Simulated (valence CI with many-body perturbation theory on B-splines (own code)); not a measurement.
Cm15+: electric-dipole lines

Level of theory: configuration interaction combined with many-body perturbation theory (CI+MBPT): three valence electrons over a frozen Dirac-Fock core [Xe] 4f14 5d10, radial functions for each j: 8 s, 8 p, 9 d, 9 f, 6 g, 3 h, 2 i, with the one-electron correlation potential Σ1 (screened to all orders), the two-electron term Σ2, the three-electron term Σ3, Breit, model QED; selected single and double excitations, second order for the rest (own B-spline code, finite nucleus).

No measured spectrum was set against this ion. As an estimate, terms of the open shell hold to a few per cent of their energy, and close levels can change places; configurations with another count of f electrons can be misplaced by thousands of cm⁻¹. Core correlation moves these levels by up to 15000 cm⁻¹, and in measured spectra 5 to 20 % of such shifts remained as error; rates that hang on mixing are uncertain with them. The lowest computed level is not the ground level that NIST lists (2F°5/2, for many ions itself from theory).

Lines 151 to 200 of 204 in falling wavelength, among levels below 526780 cm⁻¹, chosen from the strongest by gf and those to the six lowest levels. Wavelengths and rates use the calculated energies, so an error of 5000 cm⁻¹ moves a line at 362.0 Å by 1.8 % and its rate by three times that or more. Electric multipoles are in the length gauge, E1 and E2 with the static RPA response of the core. Weak lines are less certain than strong ones. Lines between different terms over intervals too small for the method are left out, as are lines whose strength nearly cancels. The highest levels of a list are the least certain.

Levels are named by their leading jj configuration (3d3/2^4 stands for four electrons in 3d with j = 3/2), which in mixed levels can hold well under half, so a name can repeat and another be missing. Letters in brackets count levels of one name in rising energy.

| λ vac (Å) | Upper | Lower | A (s⁻¹) | S (a.u.) with core polarisation | S without |
| --- | --- | --- | --- | --- | --- |
| 362.0 | (5f5/2 5f7/2 6s) J=3/2 [a] | (5f5/2 6s^2) J=5/2 | 4.81e+05 | 4.51e-05 | 6.15e-05 |
| 361.9 | (5f5/2^2 6p1/2) J=3/2 | (5f5/2 6s 6p1/2) J=5/2 [a] | 1.29e+07 | 1.21e-03 | 1.83e-03 |
| 361.6 | (5f5/2 5f7/2 6p1/2) J=9/2 [b] | (5f5/2 6s 6p1/2) J=7/2 | 7.08e+07 | 1.65e-02 | 2.39e-02 |
| 360.8 | (5f7/2^2 6s) J=5/2 | (5f7/2 6s^2) J=7/2 | 3.35e+07 | 4.66e-03 | 6.73e-03 |
| 360.8 | (5f5/2 5f7/2 6s) J=5/2 [b] | (5f5/2 6s^2) J=5/2 | 5.58e+06 | 7.76e-04 | 1.10e-03 |
| 359.6 | (5f5/2 6s 6p3/2) J=3/2 [b] | (6s^2 6p3/2) J=3/2 | 4.24e+07 | 3.89e-03 | 5.90e-03 |
| 354.2 | (5f5/2 5f7/2 6s) J=3/2 [b] | (5f5/2 6s^2) J=5/2 | 1.41e+06 | 1.24e-04 | 1.62e-04 |
| 350.4 | (5f5/2 5f7/2 6p1/2) J=7/2 | (5f5/2 6s 6p1/2) J=5/2 [a] | 6.58e+07 | 1.12e-02 | 1.63e-02 |
| 348.8 | (5f5/2^2 6s) J=3/2 | (6s^2 6p1/2) J=1/2 | 3.97e+07 | 3.32e-03 | 4.76e-03 |
| 347.5 | (5f7/2^2 6s) J=7/2 | (5f5/2 6s^2) J=5/2 | 3.70e+06 | 6.13e-04 | 9.14e-04 |
| 347.5 | (5f5/2 5f7/2 6p1/2) J=5/2 | (5f5/2 6s 6p1/2) J=5/2 [a] | 2.70e+07 | 3.35e-03 | 4.87e-03 |
| 345.8 | (5f5/2^2 6p1/2) J=3/2 | (6s 6p1/2^2) J=1/2 | 3.77e+07 | 3.08e-03 | 4.45e-03 |
| 345.3 | (5f7/2 6s 6p3/2) J=5/2 [b] | (6s^2 6p3/2) J=3/2 | 6.28e+08 | 7.65e-02 | 1.00e-01 |
| 340.6 | (5f7/2^2 6s) J=5/2 | (5f5/2 6s^2) J=5/2 | 2.33e+07 | 2.73e-03 | 4.01e-03 |
| 328.0 | (5f7/2^2 6s) J=3/2 | (5f5/2 6s^2) J=5/2 | 2.74e+06 | 1.91e-04 | 2.57e-04 |
| 319.8 | (5f5/2^2 6s) J=1/2 | (6s^2 6p1/2) J=1/2 | 2.04e+08 | 6.57e-03 | 9.73e-03 |
| 317.6 | (5f5/2 5f7/2 6s) J=3/2 [a] | (6s^2 6p1/2) J=1/2 | 7.13e+07 | 4.51e-03 | 6.53e-03 |
| 311.6 | (5f5/2 5f7/2 6s) J=3/2 [b] | (6s^2 6p1/2) J=1/2 | 1.79e+08 | 1.07e-02 | 1.54e-02 |
| 300.3 | (5f5/2 5f7/2 6s) J=1/2 | (6s^2 6p1/2) J=1/2 | 1.04e+08 | 2.77e-03 | 4.01e-03 |
| 297.8 | (6s 6p1/2 6p3/2) J=3/2 [a] | (5f5/2 6s^2) J=5/2 | 5.48e+07 | 2.86e-03 | 3.63e-03 |
| 296.8 | (6s 6p1/2 6p3/2) J=5/2 | (5f7/2 6s^2) J=7/2 | 9.49e+08 | 7.34e-02 | 9.82e-02 |
| 291.1 | (5f7/2^2 6s) J=3/2 | (6s^2 6p1/2) J=1/2 | 5.08e+04 | 2.47e-06 | 2.96e-06 |
| 283.0 | (6s 6p1/2 6p3/2) J=5/2 | (5f5/2 6s^2) J=5/2 | 2.78e+07 | 1.87e-03 | 3.06e-03 |
| 280.7 | (5f5/2 6s 6p3/2) J=7/2 [a] | (5f7/2 6s^2) J=7/2 | 6.82e+08 | 5.95e-02 | 8.58e-02 |
| 278.7 | (5f5/2 6s 6p3/2) J=5/2 [a] | (5f7/2 6s^2) J=7/2 | 9.22e+07 | 5.91e-03 | 7.81e-03 |
| 275.5 | (5f5/2 6s 6p3/2) J=9/2 | (5f7/2 6s^2) J=7/2 | 5.52e+06 | 5.69e-04 | 8.64e-04 |
| 271.3 | (5f7/2^2 6s) J=1/2 | (6s^2 6p1/2) J=1/2 | 5.22e+06 | 1.03e-04 | 1.33e-04 |
| 268.5 | (6s 6p1/2 6p3/2) J=3/2 [b] | (5f5/2 6s^2) J=5/2 | 2.31e+09 | 8.84e-02 | 1.21e-01 |
| 268.3 | (5f5/2 6s 6p3/2) J=7/2 [a] | (5f5/2 6s^2) J=5/2 | 8.47e+07 | 6.46e-03 | 9.43e-03 |
| 267.1 | (6s 6p1/2 6p3/2) J=3/2 [a] | (6s^2 6p1/2) J=1/2 | 3.91e+08 | 1.47e-02 | 2.15e-02 |
| 266.5 | (5f5/2 6s 6p3/2) J=5/2 [a] | (5f5/2 6s^2) J=5/2 | 1.95e+09 | 1.09e-01 | 1.58e-01 |
| 265.1 | (5f7/2 6s 6p3/2) J=7/2 [a] | (5f7/2 6s^2) J=7/2 | 1.42e+09 | 1.04e-01 | 1.49e-01 |
| 263.5 | (5f7/2 6s 6p3/2) J=5/2 [a] | (5f7/2 6s^2) J=7/2 | 1.91e+09 | 1.03e-01 | 1.48e-01 |
| 262.2 | (5f5/2 6s 6p3/2) J=3/2 [a] | (5f5/2 6s^2) J=5/2 | 8.76e+06 | 3.12e-04 | 1.68e-04 |
| 261.0 | (5f7/2 6s 6p3/2) J=9/2 [a] | (5f7/2 6s^2) J=7/2 | 8.58e+08 | 7.53e-02 | 1.07e-01 |
| 254.0 | (5f7/2 6s 6p3/2) J=7/2 [a] | (5f5/2 6s^2) J=5/2 | 2.85e+08 | 1.85e-02 | 2.68e-02 |
| 253.4 | (5f5/2 6s 6p3/2) J=5/2 [b] | (5f7/2 6s^2) J=7/2 | 4.74e+07 | 2.28e-03 | 2.75e-03 |
| 252.6 | (5f5/2 6s 6p3/2) J=7/2 [b] | (5f7/2 6s^2) J=7/2 | 2.44e+09 | 1.56e-01 | 2.26e-01 |
| 252.6 | (5f7/2 6s 6p3/2) J=5/2 [a] | (5f5/2 6s^2) J=5/2 | 2.03e+10 | 9.68e-01 | 1.39e+00 |
| 245.5 | (5f7/2 6s 6p3/2) J=7/2 [b] | (5f7/2 6s^2) J=7/2 | 5.65e+10 | 3.30e+00 | 4.74e+00 |
| 243.5 | (5f7/2 6s 6p3/2) J=3/2 | (5f5/2 6s^2) J=5/2 | 1.32e+10 | 3.76e-01 | 5.65e-01 |
| 243.3 | (6s 6p1/2 6p3/2) J=3/2 [b] | (6s^2 6p1/2) J=1/2 | 3.01e+10 | 8.57e-01 | 1.24e+00 |
| 243.3 | (5f5/2 6s 6p3/2) J=5/2 [b] | (5f5/2 6s^2) J=5/2 | 3.90e+10 | 1.66e+00 | 2.39e+00 |
| 243.1 | (5f7/2 6s 6p3/2) J=9/2 [b] | (5f7/2 6s^2) J=7/2 | 5.94e+10 | 4.21e+00 | 6.02e+00 |
| 242.6 | (5f5/2 6s 6p3/2) J=7/2 [b] | (5f5/2 6s^2) J=5/2 | 5.75e+10 | 3.24e+00 | 4.63e+00 |
| 240.4 | (5f7/2 6s 6p3/2) J=5/2 [b] | (5f7/2 6s^2) J=7/2 | 5.16e+10 | 2.12e+00 | 3.09e+00 |
| 238.7 | (6s 6p1/2 6p3/2) J=1/2 | (6s^2 6p1/2) J=1/2 | 6.80e+10 | 9.13e-01 | 1.32e+00 |
| 238.1 | (5f5/2 6s 6p3/2) J=3/2 [a] | (6s^2 6p1/2) J=1/2 | 7.02e+09 | 1.87e-01 | 2.73e-01 |
| 237.6 | (5f5/2 6s 6p3/2) J=3/2 [b] | (5f5/2 6s^2) J=5/2 | 4.12e+10 | 1.09e+00 | 1.56e+00 |
| 237.1 | (5f5/2 6s 6p3/2) J=1/2 | (6s^2 6p1/2) J=1/2 | 6.08e+09 | 8.00e-02 | 1.16e-01 |

Cost: the calculation behind this took 4.9 min on one thread of AMD EPYC 7R43 (Zen 3). The host was shared with other jobs.
